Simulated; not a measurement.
input.yaml

```yaml
crystal:
  periodic: [false, false, false]
  atoms:
    - { symbol: Al, position_ang: [-0.021868, -0.450771, -0.512495] }
    - { symbol: C, position_ang: [-0.061004, -0.252253, 2.647242] }
    - { symbol: H, position_ang: [-0.969101, -0.22101, 3.266149] }
    - { symbol: H, position_ang: [0.829021, -0.377597, 3.281148] }
    - { symbol: H, position_ang: [0.019297, 0.710711, 2.109959] }
    - { symbol: H, position_ang: [1.394698, 0.129367, -0.8611] }
    - { symbol: F, position_ang: [-1.404246, 0.439657, -0.758598] }
    - { symbol: F, position_ang: [-0.201645, -2.030753, 0.031133] }
    - { symbol: H, position_ang: [-0.128052, -1.107053, 1.946763] }
basis:
  gaussian: { orbitals: "6-31G*" }
hamiltonian:
  xc: blyp
  dispersion: d4
relax:
  f_tol: 0.03
  max_steps: 50
```

Launched with:

```bash
$ dft run input.yaml --threads 1 --pin off --max-ram 2048MiB --backend cpu --events-out ev --progress --plain --runs-dir out
```

Hardware: 1 thread of Arm Neoverse V2, with other jobs on the host.

Roughly how long does this run take, and how much memory?

30 s, with a peak of 0.14 GiB, for 15 ionic steps.
